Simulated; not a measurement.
Values are calculated unless marked as measured or tabulated.
N2+, configuration [He] 2s2 2p1.

Level of theory: scalar-relativistic Kohn-Sham, SCAN, spin-polarised, spherical densities, finite nucleus; open shells are filled with parallel spins first; meta-GGA in the generalised Kohn-Sham scheme; Fermi nuclear charge, rms radius 2.5582 fm (a radial shooting solver on a logarithmic mesh with Libxc functionals).

Energy parts (hartree):
total: -52.93689
kinetic: 52.88411
electron-nucleus: -118.40956
Hartree: 18.35181
exchange-correlation: -5.76326

Orbitals (lengths in bohr, moments of r in powers of bohr; <r^-3> diverges for s and p1/2; r(max) is where P^2 peaks):
orbital,occ.,eigenvalue (hartree),<r^-3>,<r^2>,<1/r>,r(max)
1s up,1,-15.76572,-,0.07096,6.650,0.1483
1s down,1,-15.72787,-,0.07043,6.664,0.1482
2s up,1,-1.88926,-,1.594,1.244,0.9516
2s down,1,-1.76976,-,1.661,1.213,0.9656
2p up,1,-1.41886,4.718,1.572,1.146,0.8630

The highest occupied level is 2p up at -38.609 eV. Spin moment in Bohr magnetons: 1. For comparison, the ionisation energy in NIST's Atomic Spectra Database is 47.445 eV (semi-empirical). In exact Kohn-Sham theory the highest level is minus the ionisation energy, but local and semilocal functionals leave it too shallow, through self-interaction and a potential that decays too fast; potentials with the right tail come closer.

Empty levels of this run are not shown, since the potential may be unsettled where no density lies.

Cost: the calculation behind this took 0.7 s on one thread (processor not recorded).
